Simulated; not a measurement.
A set of 12 reactions (redistribution), with CCSD(T)/CBS values in kJ/mol:

```json
{"reaction": "`[OH][GeH]([F])[SiH2]Cl` + `C=CS[SiH3]` → `[OH][GeH]([F])[S][SiH3]` + `C=C[SiH2]Cl`", "ΔE": "-102.8"}
{"reaction": "`CO[Si](F)(Cl)SC` + `[SiH3][SeH]` → `CO[Si](F)(Cl)[SeH]` + `CS[SiH3]`", "ΔE": "7.2"}
{"reaction": "`[CH3][Al]1[CH2][SiH2]1` + `C=C[SiH](F)O[SiH3]` → `[F][Al]1[CH2][SiH2]1` + `C=C[SiH](C)O[SiH3]`", "ΔE": "-23.2"}
{"reaction": "`N[SiH]([AlH2])[SiH3]` + `[NH2][AlH][Br]` → `N[Si](N)([AlH2])[SiH3]` + `[AlH2][Br]`", "ΔE": "50.2"}
{"reaction": "`C[Se][AlH][F]` + `C[SiH2][GeH2][F]` → `C[Se][GeH2][F]` + `C[SiH2][AlH][F]`", "ΔE": "68.9"}
{"reaction": "`B[SiH](F)CC` + `CNBCl` → `B[SiH](F)Cl` + `CCBNC`", "ΔE": "-16.9"}
{"reaction": "`[AlH2][CH2][SiH2][SeH]` + `SC1C[SiH2]1` → `[AlH2][CH]1C[SiH2]1` + `SC[SiH2][SeH]`", "ΔE": "35.0"}
{"reaction": "`[CH3][Al]1[CH2][SiH2]1` + `B[SiH2]CF` → `[CH3][Al]1[CH2][SiH]1F` + `B[SiH2]C`", "ΔE": "-246.2"}
{"reaction": "`[SiH3][Se]BCl` + `NCBCl` → `ClB[SeH]` + `[SiH3]NCBCl`", "ΔE": "22.3"}
{"reaction": "`CO[SiH](N)[SiH3]` + `[SiH3][SiH2]O[SiH2]S` → `CO[SiH]([SiH3])S` + `N[SiH2]O[SiH2][SiH3]`", "ΔE": "-12.5"}
{"reaction": "`CB(S)CF` + `[OH][SnH2][Cl]` → `CB(O)S` + `F[CH2][SnH2][Cl]`", "ΔE": "-59.8"}
{"reaction": "`B[SiH]([SiH3])Cl` + `CO[SiH](O)[SiH2]O` → `B[Si](O)([SiH3])Cl` + `CO[SiH](O)[SiH3]`", "ΔE": "-7.8"}
```

Computed with an electronic-structure code on PBE0-D4/def2-TZVP structures; ΔE is electronic, products minus reactants. CCSD(T)/CBS is the MP2 limit (def2-TZVPP, def2-QZVPP) plus CCSD(T) − MP2 in def2-TZVPP, frozen cores. Functionals use def2-TZVPP. B3LYP here is the variant with VWN-RPA as its local correlation; programs differ in this. Elements past krypton have def2 core potentials. For Br, Ge, Se, Sn outer-core shells are correlated without core-valence functions, which leaves a few kJ/mol of doubt a bond. Scalar relativity is left out up to krypton. One conformer a species, not always the lowest. Close contacts that the SMILES don't draw, and that count in the energies: Se···Al 2.70 Å in `[AlH2][CH2][SiH2][SeH]`; Cl···B 2.33 Å in `B[Si](O)([SiH3])Cl`.

Give the mean, mean absolute and largest difference (level minus CCSD(T)/CBS, kJ/mol) for: r2SCAN-D4, ωB97X-V, ωB97M-V, B2PLYP, r2SCAN, PBE0, B3LYP, HF/def2-TZVPP, SCS-MP2/def2-TZVPP, CCSD/def2-TZVPP, CCSD(T)/def2-TZVPP, SCS-MP2/def2-QZVPP, HF/CBS(def2), CCSD/CBS(def2). (Estimate.)

The program gave:
```
             level  mean  mean absolute  largest
         r2SCAN-D4   1.0            3.1    -12.2
           ωB97X-V   1.2            2.5     11.8
           ωB97M-V  -0.2            2.4     -6.9
            B2PLYP   0.0            2.3     -4.8
            r2SCAN   1.1            3.3    -12.2
              PBE0   1.9            5.0     12.3
             B3LYP   1.1            4.2     11.7
     HF/def2-TZVPP   1.3            8.3     34.8
SCS-MP2/def2-TZVPP  -0.8            2.1     -5.2
   CCSD/def2-TZVPP   0.0            3.0      5.9
CCSD(T)/def2-TZVPP  -0.3            2.2      4.9
SCS-MP2/def2-QZVPP  -0.7            2.0      4.9
      HF/CBS(def2)   1.1            8.1     35.5
    CCSD/CBS(def2)   0.3            1.3      7.4
```

The largest T1 diagnostic in the set is 0.014, for `[F][Al]1[CH2][SiH2]1` (customary mark 0.02).

CCSD(T)/CBS is a level of theory with its own doubt, and the functionals carry their triple-zeta basis error, so these figures describe this set and don't rank the functionals.

Wall-clock times of runs on species here (4 to 16 atoms): PBE0-D4/def2-TZVPP single point (47 runs), 1.2 to 14 s each on 2 to 4 threads, plus one NVIDIA H100 GPU for 7 of the runs; CCSD(T)/def2-QZVPP single point, 6.5 s on one NVIDIA H100 GPU, with 2 threads; B97M-V/def2-TZVPP single point (29 runs), 3.2 to 26 s each on 2 to 4 threads, plus one NVIDIA H100 GPU for 2 of the runs; wB97M-V/def2-TZVPP single point (47 runs), 2.9 to 39 s each on 2 to 4 threads, plus one NVIDIA H100 GPU for 7 of the runs; PBE0-D4/def2-TZVP relaxation (47 runs), 6.5 s to 4.1 min each on 2 to 4 threads, plus one NVIDIA H100 GPU for 7 of the runs; PBE0-D4/def2-TZVP vibrational analysis (29 runs), 33 s to 10 min each on 2 to 4 threads, plus one NVIDIA H100 GPU for 2 of the runs. They ran on various AMD EPYC, Arm Neoverse and Intel Xeon processors (where recorded). Some hosts and some GPUs were shared, and the program was a development build.
